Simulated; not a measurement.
Results of a calculation; reference values are marked as such.
All-electron atom: the actinium ion Ac25+ in [Kr] 4d10 4f14 5s2 5p2.

Level of theory: Dirac Kohn-Sham, PBEsol, spin-unpolarised, spherical densities, finite nucleus; open shells fill j = l - 1/2 first; Fermi nuclear charge, rms radius 5.6697 fm (a radial shooting solver on a logarithmic mesh with Libxc functionals).

Energy parts (hartree):
part                       energy
total                 -25515.2288
kinetic                30736.3987
electron-nucleus      -63883.3338
Hartree                 8051.4886
exchange-correlation    -419.7822

Orbitals (lengths in bohr, moments of r in powers of bohr; <r^-3> diverges for s and p1/2; r(90%) holds 90 % of the orbital's charge):
orbital  occ.  eigenvalue (hartree)  <r^-3>  r(90%)  <1/r>
1s1/2       2             -3945.760       -  0.0265  115.6
2s1/2       2             -746.8378       -  0.0938  29.03
2p1/2       2             -720.9488       -  0.0815  29.00
2p3/2       4             -601.5232   31340  0.0945  21.93
3s1/2       2             -203.2179       -   0.228  10.61
3p1/2       2             -191.3321       -   0.220  10.53
3p3/2       4             -164.0014    7680   0.244  8.660
3d3/2       4             -144.7422    1364   0.219  8.566
3d5/2       6             -139.0888    1069   0.226  8.176
4s1/2       2             -67.01740       -   0.481  4.565
4p1/2       2             -61.67916       -   0.484  4.461
4p3/2       4             -54.56909    2022   0.532  3.822
4d3/2       4             -45.92897   336.0   0.541  3.649
4d5/2       6             -44.59239   257.3   0.555  3.515
4f5/2       6             -33.25497   63.13   0.562  3.258
4f7/2       8             -32.90800   59.44   0.569  3.208
5s1/2       2             -29.93806       -   0.926  2.174
5p1/2       2             -27.73777       -   0.955  2.094
5p3/2       0             -25.66224   608.5    1.03  1.882

The highest occupied level is 5p1/2 at -754.78 eV. For comparison, the ionisation energy in NIST's Atomic Spectra Database is 780 eV (theoretical). In exact Kohn-Sham theory the highest level is minus the ionisation energy, but local and semilocal functionals leave it too shallow, through self-interaction and a potential that decays too fast; potentials with the right tail come closer. The density falls to 0.001 e/bohr^3 at r = 1.49 bohr. The electron density at the nucleus is 4.841e+06 e/bohr^3. Summed over all electrons, <r^2> = 7.423 bohr^2, which gives a Langevin (diamagnetic) susceptibility term of -5.88 x 10^-6 cm^3/mol.

Beside tabulated values, note that spin-unpolarised runs miss the spin-polarisation part of the exchange energy of open shells.

Time and hardware: the calculation behind this took 5.6 s of wall time on one thread of Arm Neoverse N1. The host was shared with other jobs, which can slow a run.
